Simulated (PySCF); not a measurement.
Si2GeH7Cl

The system: Si2GeH7Cl, a small molecule; neutral, singlet. The structure, one conformer, was relaxed in the gas phase by PBE0-D3(BJ)/def2-SVP. No frequency run checks that it is a minimum.

SMILES: [SiH3][GeH]([SiH3])[Cl]

```xyz
11

Ge   -0.025    0.534    0.713
Si   -1.914   -0.722   -0.018
Si    1.993    0.081   -0.472
Cl   -0.508    2.619    0.250
H     0.166    0.468    2.242
H    -3.143   -0.254    0.686
H    -1.689   -2.172    0.271
H    -2.067   -0.530   -1.491
H     2.414   -1.331   -0.216
H     3.068    1.015   -0.023
H     1.736    0.265   -1.931
```
(Å; atoms numbered from 1)

Shieldings: GIAO PBE0/pcSseg-2. Shifts are against computed references at the same level: H TMS (σ 31.24 ppm), Si TMS (σ 341.3 ppm). Core levels by delta-SCF with SCAN, pcX-2 on the ionised atom and pcseg-1 elsewhere, spin-free X2C (2p3/2 is the spin-free 2p value less a third of a first-order spin-orbit splitting); from the vacuum level, for chosen atoms.

(1) Give the shieldings and core levels atom by atom.

(2) By CAM-B3LYP/def2-SVPD (TDDFT singlets, Tamm-Dancoff triplets, ionisation by delta-SCF), where does absorption start, and what does vertical ionisation take?

## Answers

(1) 
```tsv
atoms	bonded to	σ (ppm)	δ (ppm)	core level (eV)
Ge1	1 Cl + 2 Si + 1 H	1408.7	-	-
Si2 Si3	1 Ge + 3 H	435.5	-94.3	2p3/2 106.82
Cl4	1 Ge	1043.2	-	2p3/2 205.16
H5	1 Ge	25.70	5.55	-
H6 H7 H8	1 Si	27.39	3.86	-
H9 H10 H11	1 Si	27.39	3.86	-
```

Values are those of this one static structure, with the three H of a rotating XH3 group averaged; atoms that internal rotation interchanges would show their mean in an NMR spectrum.

(2) The lowest singlet lies at 5.64 eV (f 0.003), the strongest of the first 6 at 6.77 eV (f 0.251), the lowest triplet at 5.12 eV; vertical ionisation takes 9.74 eV.

Shieldings and excitations lack spin-orbit coupling, which matters at and next to atoms heavier than Zn.

The 3 runs behind this took 2.8 min in all, one thread each of Arm Neoverse V2 on a shared host, launched as `OMP_NUM_THREADS=1 python cluster_run.py task.json out`.
